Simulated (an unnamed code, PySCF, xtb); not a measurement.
Energy difference R1 + R2 → 2 P1, each structure at its B3LYP-D3(BJ)/def2-TZVP stationary point, reached from a drawn start (curvature not checked).
P1: BHO2 (SMILES O=BO), charge 0, multiplicity 1.
R1: B2O3 (SMILES O=BOB=O), charge 0, multiplicity 1.
R2: H2O (SMILES O), charge 0, multiplicity 1.

P less R. No zero-point or thermal terms. One arrangement of each flexible species, with no search for the lowest.

Frozen-core correlation throughout. CBS(a, b) extrapolates the correlation energy as X⁻³ and adds the Hartree–Fock energy of set b.

Programs: unnamed code (Gaussian orbitals); PySCF for M06-2X and the D3/D4 terms; xtb for the GFN methods. No computed number here is a measurement.

| level | reaction energy (kcal/mol) |
|---|---|
| GFN2-xTB | 2.41 |
| r2SCAN-D4/def2-TZVPP | -6.90 |
| B3LYP/def2-TZVPP | -6.36 |
| PBE0/def2-TZVPP | -6.98 |
| M06-2X/def2-TZVPP | -6.43 |
| MP2/cc-pVTZ | -6.15 |
| CCSD/cc-pVDZ | -7.65 |
| CCSD/cc-pVTZ | -6.13 |
| CCSD(T)/CBS(cc-pVTZ, cc-pVQZ) | ___ |

**Question.** Fill in the missing entries.

**Answer.** 
- CCSD(T)/CBS(cc-pVTZ, cc-pVQZ), reaction energy (kcal/mol): -5.81

The unnamed code is an electronic-structure program.
